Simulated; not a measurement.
Ga(PMe3)H3 (C3H12GaP). The state is a singlet with charge 0. Geometry PBE-D4/def2-SVP; atoms count from 1.

Cartesian coordinates in Å:
```
C -1.412 -0.774 -0.896
C 0.579 1.319 -1.150
C 1.330 -1.276 -0.095
Ga -0.522 0.769 2.254
P 0.003 -0.004 -0.009
H -1.128 -1.107 -1.915
H -2.236 -0.037 -0.963
H -1.774 -1.642 -0.310
H -0.205 2.099 -1.220
H 1.489 1.786 -0.725
H 0.801 0.924 -2.162
H 2.255 -0.861 0.352
H 1.023 -2.154 0.507
H 1.531 -1.592 -1.138
H -0.826 -0.636 2.940
H -1.765 1.708 1.920
H 0.858 1.478 2.611
```

Estimate the Mulliken populations from the PBE0/def2-TZVP orbitals of the program.


| atom | charge (e) |
| --- | --- |
| C1 | -0.41 |
| C2 | -0.41 |
| C3 | -0.41 |
| Ga4 | 0.05 |
| P5 | 0.16 |
| H6 | 0.14 |
| H7 | 0.16 |
| H8 | 0.16 |
| H9 | 0.16 |
| H10 | 0.16 |
| H11 | 0.14 |
| H12 | 0.16 |
| H13 | 0.16 |
| H14 | 0.14 |
| H15 | -0.12 |
| H16 | -0.12 |
| H17 | -0.12 |
Mulliken values and Mayer orders depend strongly on the basis.

And the Mayer bond orders between bonded heavy atoms (over 0.3)?

C1–P5 1.00 (1.84 Å); C2–P5 1.00 (1.84 Å); C3–P5 1.00 (1.84 Å); Ga4–P5 0.64 (2.45 Å).
